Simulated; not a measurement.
A set of 12 reactions (stannylene extrusion), with CCSD(T)/CBS values in kJ/mol:

| reaction | ΔE |
| --- | --- |
| `[Cl][Sn]([Cl])([I])[I]` → `[Cl][Sn][Cl]` + I₂ | 176.8 |
| `C[CH](C)[SnH]([CH](C)C)[CH](C)C` → `CCC` + `C[CH](C)[Sn][CH](C)C` | 59.1 |
| `F[C](F)(F)[Sn]([Cl])([Cl])[Cl]` → `[Cl][Sn][Cl]` + `FC(F)(F)Cl` | 62.3 |
| `[Cl][SnH]([Cl])[Br]` → `[Cl][Sn][Br]` + HCl | 46.5 |
| `N#[C][SnH]([F])[F]` → `[F][Sn][F]` + `C#N` | -50.8 |
| `[Cl][SnH]([Cl])[Br]` → `[Cl][Sn][Cl]` + HBr | 61.3 |
| `C[O][SnH]([Cl])[Cl]` → `C[O][Sn][Cl]` + HCl | 44.3 |
| `C[CH](C)[SnH2][CH](C)C` → `C[CH](C)[Sn][CH](C)C` + H₂ | 96.3 |
| `C[O][Sn]([CH3])([F])[S]C` → `C[O][Sn][F]` + `CSC` | 59.9 |
| `C[O][Sn]([CH3])([F])[S]C` → `COC` + `C[S][Sn][F]` | 76.3 |
| `C[O][SnH]([Cl])[Cl]` → `[Cl][Sn][Cl]` + CH₃OH | -9.3 |
| `C[O][Sn]([CH3])([F])[S]C` → `CF` + `C[O][Sn][S]C` | 142.2 |

Computed with an electronic-structure code on PBE0-D4/def2-TZVP structures; ΔE is electronic, products minus reactants. CBS: MP2 limit from def2 TZ/QZ plus the TZ coupled-cluster correction, frozen cores. This one scheme is used for every species. DFT in def2-TZVPP. B3LYP here is the variant with VWN-RPA as its local correlation; programs differ in this. def2 core potentials past Kr. For Br, I, Sn outer-core shells are correlated without core-valence functions, which leaves a few kJ/mol of doubt a bond. Scalar relativity is left out up to krypton. One conformer a species, not always the lowest.

Task: Give the mean, mean absolute and largest difference (level minus CCSD(T)/CBS, kJ/mol) for: r2SCAN-D4, B3LYP-D4, ωB97M-V, B2PLYP, r2SCAN, B3LYP, MP2/def2-TZVPP, SCS-MP2/def2-TZVPP, CCSD/def2-TZVPP, CCSD(T)/def2-TZVPP, HF/def2-QZVPP, MP2/def2-QZVPP, SCS-MP2/def2-QZVPP, MP2/CBS(def2). (Estimate.)

Result: The calculation gave: 
```csv
level,mean,mean absolute,largest
r2SCAN-D4,-6.6,6.7,-17.7
B3LYP-D4,-29.7,29.7,-40.5
ωB97M-V,-6.9,7.4,-15.8
B2PLYP,-25.9,25.9,-34.9
r2SCAN,-9.6,9.7,-21.8
B3LYP,-44.5,44.5,-59.6
MP2/def2-TZVPP,-1.1,3.9,12.7
SCS-MP2/def2-TZVPP,-9.5,9.5,-12.9
CCSD/def2-TZVPP,-4.6,6.7,-10.1
CCSD(T)/def2-TZVPP,-1.1,3.7,9.9
HF/def2-QZVPP,-14.1,17.0,-52.1
MP2/def2-QZVPP,-0.4,4.2,14.3
SCS-MP2/def2-QZVPP,-7.5,7.5,-11.1
MP2/CBS(def2),0.0,5.0,16.6
```

The largest T1 diagnostic in the set is 0.017, for `C[O][Sn][F]` (customary mark 0.02).

CCSD(T)/CBS is a level of theory with its own doubt, and the functionals carry their triple-zeta basis error, so these figures describe this set and don't rank the functionals.

Wall-clock times of runs on species here (2 to 32 atoms): PBE0-D4/def2-TZVPP single point (27 runs), 0.05 to 7 s each on 2 to 11 threads, plus one NVIDIA H100 GPU for 5 of the runs; B97M-V/def2-TZVPP single point (26 runs), 0.15 to 18 s each on 2 to 11 threads, plus one NVIDIA H100 GPU for 4 of the runs; CCSD(T)/def2-QZVPP single point (10 runs), 0.15 to 87 s each on 2 to 4 threads, plus one NVIDIA H100 GPU for 2 of the runs; PBE0-D4/def2-TZVP vibrational analysis (23 runs), 0.15 s to 4.2 min each on 2 to 8 threads, plus one NVIDIA H100 GPU for 3 of the runs. They ran on various AMD EPYC, Arm Neoverse and Intel Xeon processors (where recorded). Some hosts and some GPUs were shared, so the times are rough. The program was a development build.
